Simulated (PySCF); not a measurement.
These 4 structures share the formula CH8GeOSi. The calculation used PBE0-D3(BJ)/def2-SVP geometry optimisation, gas phase in PySCF. Energies are electronic, without zero-point or thermal terms, for one conformer each. No frequencies were run at this level. Point groups hold within 0.08 Å.

Task: Order them by energy at this level, lowest first, and give relative energies in kcal/mol.
A. `[CH3:1][GeH2:2][O:3][SiH3:4]` with C1–Ge2–O3–Si4 -65°
B. `[CH3:1][O:2][GeH2:3][SiH3:4]` with C1–O2–Ge3–Si4 179°
C. `[CH3:1][O:2][SiH2:3][GeH3:4]` with C1–O2–Si3–Ge4 -179°
D. `[OH:1][SiH2:2][CH2:3][GeH3:4]` with H–O1–Si2–C3 -64°, O1–Si2–C3–Ge4 -38°

Result: A (0.0), D (7.5), C (21.9), B (34.6).

As drawn, the lowest has an Si–O bond, which the highest lacks.

```
              SMILES       E (Eh)  E rel (kcal/mol)  dipole (D)  point group      A, B, C (MHz)
[CH3][GeH2][O][SiH3]  -2483.73384               0.0        1.75           C1   7563, 1770, 1535
  O[SiH2][CH2][GeH3]  -2483.72181               7.5        1.81           C1   7327, 1582, 1386
      CO[SiH2][GeH3]  -2483.69894              21.9        1.20            –  11932, 1253, 1174
    C[O][GeH2][SiH3]  -2483.67870              34.6        0.98      near Cs   8335, 1797, 1549
```

Task: As an exercise, what shares would exp(−E/RT) give at 2000 K from these electronic energies alone (no entropy, no degeneracies)?

Result: RT = 3.974 kcal/mol: [CH3][GeH2][O][SiH3] 86.7 %, O[SiH2][CH2][GeH3] 13.0 %, CO[SiH2][GeH3] 0.4 %, C[O][GeH2][SiH3] under 0.1 %.

Time and hardware: 4 timed runs behind this (PBE0-D3(BJ)/def2-SVP geometry optimisation; inputs of 12 atoms) took 85 s to 2.9 min of wall time each, on one thread of various AMD EPYC, Arm Neoverse and Intel Xeon processors. The hosts were shared with other jobs.
